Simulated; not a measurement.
Born–Oppenheimer molecular dynamics of CH7BO2 (11 atoms, charge 0, multiplicity 1). It starts at the highest image of a converged band, a first-order saddle point between two minima.

These are results of RHF/def2-SVP, not measurements.

- ensemble: NVE (velocity Verlet)
- time step: 0.5 fs
- steps asked: 200
- starting velocities drawn for: 300 K
- seed: 3654

Frames 5 fs apart, positions in Å, forces in eV/Å.

Velocities at 20 fs (Å/ps):

```
B 5.41 17.11 2.92
O -9.49 -10.49 3.65
H 16.20 -8.38 -5.76
H -9.08 7.44 3.43
H 2.33 11.61 3.63
O 6.47 -1.61 -6.21
C 2.13 -1.18 -3.37
H 9.42 9.71 -29.37
H -13.10 16.10 28.89
H -10.24 13.37 5.99
H -30.93 -27.16 42.54
```

```xyz
11
Properties=species:S:1:pos:R:3:forces:R:3 time_fs=20 energy_less_start_eV=-0.445 T=685
B 0.209 0.258 0.428 0.11 0.68 0.50
O -0.814 -0.601 1.451 0.83 -4.92 -3.13
H -1.576 -0.884 0.967 -0.08 -0.27 -0.04
H 1.284 -0.267 0.607 0.17 0.33 0.06
H -0.258 0.051 -0.687 -0.08 0.31 0.33
O -0.097 1.503 1.105 -0.14 -0.08 -0.91
C 0.783 2.375 1.698 1.18 -0.37 -0.29
H 1.637 1.828 2.136 -0.06 0.24 -0.15
H 1.184 3.100 0.969 -0.13 -0.09 0.34
H 0.311 2.907 2.517 -0.30 0.22 0.00
H -1.085 0.050 1.979 -1.52 3.96 3.29
11
Properties=species:S:1:pos:R:3:forces:R:3 time_fs=25 energy_less_start_eV=-0.535 T=761
B 0.236 0.344 0.446 0.34 -1.45 -0.50
O -0.861 -0.662 1.472 -2.09 0.41 1.39
H -1.580 -0.971 0.900 0.66 0.42 0.97
H 1.289 -0.204 0.637 0.36 0.14 0.08
H -0.258 0.138 -0.639 -0.18 -0.03 -0.10
O -0.066 1.500 1.070 -0.42 2.45 0.33
C 0.796 2.371 1.687 0.06 1.00 0.41
H 1.706 1.875 2.016 0.02 -0.10 0.47
H 1.125 3.207 1.066 -0.03 -0.22 -0.69
H 0.279 2.918 2.500 0.30 -0.82 0.05
H -1.237 -0.052 2.188 0.98 -1.81 -2.40
11
Properties=species:S:1:pos:R:3:forces:R:3 time_fs=30 energy_less_start_eV=-0.660 T=865
B 0.271 0.401 0.452 0.82 -1.98 -1.32
O -0.918 -0.731 1.497 0.57 0.46 2.33
H -1.573 -1.035 0.930 -1.44 -0.65 -1.08
H 1.359 -0.106 0.678 -0.26 -0.01 -0.14
H -0.294 0.216 -0.603 0.07 -0.48 -0.07
O -0.042 1.531 1.038 -0.69 2.62 0.78
C 0.815 2.384 1.680 0.42 0.88 -0.10
H 1.761 1.912 1.984 -0.33 0.01 0.04
H 1.060 3.253 1.039 0.00 -0.46 0.15
H 0.285 2.792 2.529 0.17 0.12 0.59
H -1.355 -0.278 2.238 0.66 -0.52 -1.18
11
Properties=species:S:1:pos:R:3:forces:R:3 time_fs=35 energy_less_start_eV=-0.658 T=865
B 0.319 0.421 0.431 -0.59 0.66 -0.48
O -0.975 -0.810 1.529 0.62 -2.34 -3.27
H -1.657 -1.133 0.924 0.93 0.32 0.58
H 1.395 -0.021 0.694 0.17 -0.46 -0.09
H -0.312 0.188 -0.580 0.35 -0.43 0.12
O -0.028 1.596 1.016 -0.55 -0.73 -0.63
C 0.838 2.411 1.677 -0.59 0.25 1.60
H 1.773 1.939 1.967 0.32 -0.21 -0.31
H 1.009 3.247 1.017 0.44 0.81 0.39
H 0.349 2.685 2.643 0.48 0.52 -0.76
H -1.432 -0.466 2.220 -1.58 1.61 2.85
11
Properties=species:S:1:pos:R:3:forces:R:3 time_fs=40 energy_less_start_eV=-0.707 T=909
B 0.359 0.451 0.402 -0.19 1.17 0.69
O -1.032 -0.903 1.553 -2.39 0.81 2.87
H -1.683 -1.224 0.927 0.38 0.27 0.49
H 1.444 -0.021 0.686 -0.32 0.06 -0.08
H -0.262 0.065 -0.542 0.01 0.03 -0.17
O -0.021 1.654 0.986 0.14 -1.45 -0.84
C 0.857 2.445 1.696 1.25 0.17 -0.65
H 1.823 1.937 1.881 -0.35 0.24 -0.29
H 1.041 3.364 1.101 0.03 -0.35 0.65
H 0.483 2.695 2.670 -0.59 0.34 0.49
H -1.569 -0.546 2.359 2.03 -1.30 -3.16
11
Properties=species:S:1:pos:R:3:forces:R:3 time_fs=45 energy_less_start_eV=-0.711 T=910
B 0.393 0.504 0.383 -0.46 0.19 0.14
O -1.099 -0.997 1.590 3.10 -0.49 -0.53
H -1.690 -1.294 0.961 -1.50 -0.66 -1.49
H 1.442 -0.016 0.667 0.13 0.30 0.20
H -0.201 -0.043 -0.526 -0.07 0.72 0.16
O -0.012 1.694 0.944 0.89 0.04 -0.10
C 0.891 2.482 1.711 -0.60 -0.21 0.42
H 1.837 1.965 1.744 0.38 -0.10 0.53
H 1.087 3.458 1.291 -0.24 0.16 -0.87
H 0.522 2.754 2.731 0.00 -0.99 -0.71
H -1.569 -0.687 2.296 -1.61 1.04 2.25
11
Properties=species:S:1:pos:R:3:forces:R:3 time_fs=50 energy_less_start_eV=-0.818 T=1001
B 0.418 0.562 0.370 0.09 -0.25 0.29
O -1.153 -1.096 1.628 -1.73 -0.63 -1.04
H -1.795 -1.384 0.931 1.50 0.76 1.71
H 1.460 0.054 0.689 0.20 0.21 0.14
H -0.168 -0.004 -0.495 -0.44 0.34 -0.33
O 0.010 1.733 0.901 1.22 1.11 0.61
C 0.921 2.514 1.724 -0.16 -0.67 -1.75
H 1.891 1.999 1.714 -0.28 0.31 0.42
H 1.075 3.538 1.328 -0.38 -0.74 -0.17
H 0.527 2.629 2.715 -0.25 -0.25 0.62
H -1.683 -0.765 2.351 0.24 -0.18 -0.50
11
Properties=species:S:1:pos:R:3:forces:R:3 time_fs=55 energy_less_start_eV=-0.809 T=996
B 0.445 0.616 0.362 0.13 -0.32 -0.17
O -1.212 -1.199 1.664 -1.31 1.35 3.22
H -1.814 -1.420 0.993 -0.61 -0.30 -0.99
H 1.513 0.168 0.736 -0.30 -0.14 -0.29
H -0.215 0.121 -0.517 0.14 0.01 0.11
O 0.050 1.787 0.866 1.11 0.65 0.50
C 0.940 2.530 1.715 -1.88 -1.55 0.63
H 1.922 2.080 1.770 0.28 -0.08 -0.30
H 0.987 3.520 1.305 0.07 0.66 0.29
H 0.510 2.454 2.746 0.41 0.77 -0.87
H -1.811 -0.837 2.390 1.96 -1.05 -2.14
11
Properties=species:S:1:pos:R:3:forces:R:3 time_fs=60 energy_less_start_eV=-0.754 T=950
B 0.472 0.664 0.350 -0.49 0.27 -0.57
O -1.277 -1.297 1.712 3.12 -1.83 -3.15
H -1.841 -1.481 0.984 -0.14 -0.10 -0.44
H 1.520 0.243 0.728 0.14 -0.62 -0.19
H -0.241 0.245 -0.524 0.28 -0.38 0.12
O 0.105 1.850 0.837 0.09 -0.60 -0.33
C 0.932 2.523 1.708 0.52 1.27 -0.31
H 1.975 2.160 1.765 -0.50 0.05 -0.50
H 0.912 3.575 1.365 0.32 -0.40 0.69
H 0.540 2.421 2.691 -0.41 0.35 1.05
H -1.803 -0.959 2.331 -2.92 1.98 3.64
11
Properties=species:S:1:pos:R:3:forces:R:3 time_fs=65 energy_less_start_eV=-0.743 T=940
B 0.493 0.715 0.327 0.36 -0.50 -0.38
O -1.334 -1.401 1.753 -2.59 0.73 -0.17
H -1.873 -1.537 0.926 1.20 0.50 2.33
H 1.534 0.197 0.671 -0.29 -0.04 -0.10
H -0.216 0.286 -0.517 -0.17 -0.40 -0.27
O 0.161 1.905 0.804 -1.17 -0.57 -0.83
C 0.927 2.537 1.706 0.31 1.79 2.76
H 1.962 2.236 1.660 0.37 -0.29 0.24
H 0.899 3.604 1.549 0.05 0.50 -0.50
H 0.527 2.466 2.756 0.47 -0.56 -0.94
H -1.931 -0.985 2.438 1.44 -1.17 -2.15
11
Properties=species:S:1:pos:R:3:forces:R:3 time_fs=70 energy_less_start_eV=-0.851 T=1031
B 0.517 0.755 0.293 -0.42 -1.10 -0.96
O -1.396 -1.503 1.794 1.20 0.64 3.57
H -1.851 -1.552 1.024 -1.70 -0.25 -3.21
H 1.501 0.134 0.600 0.12 0.28 0.26
H -0.210 0.251 -0.546 0.14 0.33 0.26
O 0.202 1.953 0.760 -0.81 0.25 0.03
C 0.934 2.586 1.743 1.63 1.07 -0.82
H 1.982 2.269 1.609 -0.24 0.28 0.70
H 0.903 3.687 1.644 -0.15 -0.55 -0.38
H 0.574 2.389 2.724 -0.32 -0.63 0.91
H -2.001 -1.071 2.397 0.55 -0.33 -0.36
11
Properties=species:S:1:pos:R:3:forces:R:3 time_fs=75 energy_less_start_eV=-0.795 T=983
B 0.535 0.775 0.242 -0.18 0.40 0.46
O -1.455 -1.602 1.843 0.59 -1.07 -3.41
H -1.899 -1.586 0.967 1.08 -0.14 1.63
H 1.490 0.131 0.582 0.24 0.28 0.23
H -0.192 0.271 -0.546 -0.36 0.09 -0.40
O 0.232 2.003 0.716 0.62 -0.04 0.64
C 0.964 2.647 1.777 -0.89 -2.51 -0.08
H 1.996 2.348 1.698 0.56 0.17 0.01
H 0.871 3.710 1.657 -0.25 0.43 0.28
H 0.597 2.224 2.763 0.23 1.11 -1.11
H -2.050 -1.166 2.371 -1.63 1.28 1.77
```

Of the whole run (100 fs, mean temperature of the second half 950 K): The conserved energy stayed within 0.46 meV per atom of its start (net change -0.062 meV per atom), so the integration is sound. The kinetic energy rose, since the run started high on the potential surface and went downhill. It ends in pieces (CH5BO + H2O), so much of that is their flight and rotation, not heat. A run of 0.1 ps of so small a system gives no equilibrium averages. The orbitals stay closed-shell, which can raise the energy where a bond breaks towards radicals; this wasn't checked here.

Run time: 3.6 min on 1 thread of Arm Neoverse V2 (shared host), peak memory 0.15 GiB.
